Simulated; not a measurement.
Task: The rutherfordium ion Rf4+, [Rn] 5f14. Method: non-relativistic Kohn-Sham, r2SCAN, spin-polarised, spherical densities, point nucleus; meta-GGA in the generalised Kohn-Sham scheme; computed with a radial shooting solver on a logarithmic mesh with Libxc functionals. Every spin shell is full or empty, so the densities are truly spherical. Functionals are evaluated on that one density, not self-consistently. Rank these orbital-free kinetic functionals by their error against the exact value of the orbitals, and give that value: Thomas-Fermi, von Weizsacker, TF + vW, TF + vW/9, TF + vW/5, LC94, APBEK, revAPBEK, Perdew 92, Pearson, PG1, DePristo-Kress, Ernzerhof.

Result: Exact: 34333.5 hartree. From best to worst, with 100 (|E| - |E exact|)/|E exact| (equal figures are ties): LC94 +0.05, APBEK +0.06, revAPBEK +0.18, DePristo-Kress -0.19, Ernzerhof -0.44, Perdew 92 -0.62, TF + vW/9 -0.62, Pearson -0.75, TF + vW/5 +2.26, Thomas-Fermi -4.22, PG1 +11.23, TF + vW +28.19, von Weizsacker -67.59.

Run time: the calculation behind this took 0.74 s of wall time on one thread (processor not recorded).
